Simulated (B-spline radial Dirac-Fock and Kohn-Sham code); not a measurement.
## 2s emission of Cf⁺

System: californium as Cf⁺, configuration [Rn] 5f10 7s1.

Method: one-electron (LDA, Dirac) transition rates at Dirac-Fock energies. Computed with a radial atomic solver.

```
 line  multipole  energy (eV)  width (meV)  share (%)
L1-L3         E1       6113.9          266       7.83
  Lβ4         E1      19665.3         1220       36.0
  Lβ3         E1      20893.5          895       26.3
L1-M4         E2      21533.5         64.8       1.90
L1-M5         E2      21770.4         96.0       2.82
  Lγ2         E1      24389.6          336       9.88
  Lγ3         E1      24722.7          293       8.59
L1-N4         E2      25023.6         11.4      0.336
L1-N5         E2      25083.4         18.5      0.543
L1-O2         E1      25677.2         87.9       2.58
  Lγ4         E1      25760.2         78.0       2.29
L1-O4         E2      25878.3         2.27     0.0668
L1-O5         E2      25890.9         3.71      0.109
L1-P2         E1      25985.2         15.0      0.442
L1-P3         E1      25998.8         11.9      0.348
```

The listed lines hold 100.0 % of the radiative rate. The radiative width is 3.41 eV in the length form and 3.44 eV in the velocity form; the two differ because the transition energies are not eigenvalue differences of the potential that gave the orbitals.
